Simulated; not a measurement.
Input (RI-MP2/def2-TZVPPD):
A basis named .json is the Basis Set Exchange file of that set.

Input:
```yaml
crystal:
  periodic: [false, false, false]
  atoms:
    - {symbol: Se, position_ang: [-0.00000000, -0.00000000, -0.04223725]}
    - {symbol: H, position_ang: [0.00000000, 0.00000000, 1.43606647]}
basis:
  gaussian:
    orbitals: def2-TZVPPD.json
    fitting: {mean_field: def2-universal-jkfit, correlation: def2-TZVPPD-RIFIT.json}
total_charge: -1
magnetization: {spin_polarized: false}
correlation: {method: mp2, electrons: outside_noble_gas}
```

End of the output:

```
integrals: 0.01 GiB planned
284 factors; integrals over basis functions are off by at most 1.1e0 eV
214 factors; integrals over basis functions are off by at most 1.2e2 eV
mean field: 0.12 GiB planned
mean field evaluation 1: about -65319.1925 eV, gradient 1.4e1 eV
mean field evaluation 2: about -65319.6348 eV, gradient 7.5e0 eV
mean field evaluation 4: about -65319.7106 eV, gradient 4.0e-1 eV
mean field evaluation 8: about -65319.7119 eV, gradient 1.4e-6 eV
mean field -65319.71191268 eV, -2400.4551375002 hartree, gradient 1.4e-6 eV, S^2 0.000000; 0 other end points of the search recorded, 0 dependent functions left out
14 core orbitals not correlated
reference -65319.71191268 eV, -2400.4551375002 hartree; 4, 4 occupied and 56, 56 virtual orbitals, 214 factors
second order -4.65434632 eV of doubles, -0.00000000 eV of singles
Total energy: -65324.36625901 eV, -2400.6261815727 hartree
```
